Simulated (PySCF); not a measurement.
Geometry (Å), atoms numbered from 1 in this order:
```xyz
8

Cu    0.4820   -1.0158    0.9762
C     0.3966   -1.1557    2.7983
O     0.3372   -1.2203    3.9261
Se    0.6210   -0.9017   -1.2639
C    -0.2967    0.8107   -1.5694
H    -1.3100    0.8042   -1.1480
H    -0.3681    0.9472   -2.6568
H     0.2763    1.6458   -1.1463
```

Geometry: PBE0-D3(BJ)/def2-SVP; GIAO shifts from PySCF 2.14.0 with density-fitted response routines, gas phase, non-relativistic, averaged over equivalent atoms.

At B3LYP/pcSseg-1 (pcSseg-2 on Cu) (180 basis functions, 25 s wall time on 1 thread of an Arm Neoverse V1, shared host):
```tsv
atoms	δ (ppm)
C2	171.4
C5	4.4
O3	382.6
Se4	-104.3
H6/H7/H8	1.81
```

Scale: 13C (σ = 179.24 ppm) and 1H (σ = 31.38 ppm) against TMS; 17O (σ = 334.04 ppm) vs H2O; Me2Se for 77Se (σ = 1680.17 ppm) (reference shieldings calculated alike).

Estimate the result of repeating the calculation with PBE/pcSseg-1 (pcSseg-2 on Cu).

Answers


```
   atoms  δ at PBE/pcSseg-1 (pcSseg-2 on Cu)  change
      C2                               169.2    -2.2
      C5                                 4.8    +0.4
      O3                               379.8    -2.8
     Se4                               -29.3   +75.0
H6/H7/H8                                1.90   +0.09
```

References, each an isolated molecule treated in the same way: TMS for 13C (σref 180.03) and 1H (σref 31.20); 17O (σref 334.63) against H2O; Me2Se for 77Se (σref 1669.66).

The largest change is at Se4 (selenium bonded to C, Cu). Cost: 180 basis functions, 38 s wall time on 1 thread of an Arm Neoverse V1, shared host.

Relativistic effects, spin–orbit coupling among them, are left out; they matter for Se and for the light atoms bonded to it. Unscaled 17O shifts of doubly bonded oxygen tend to come out too high, by tens of ppm or more. Experimental scales use liquid or dissolved standards, which lie at an offset from isolated H2O (liquid H2O: subtract about 36 ppm).
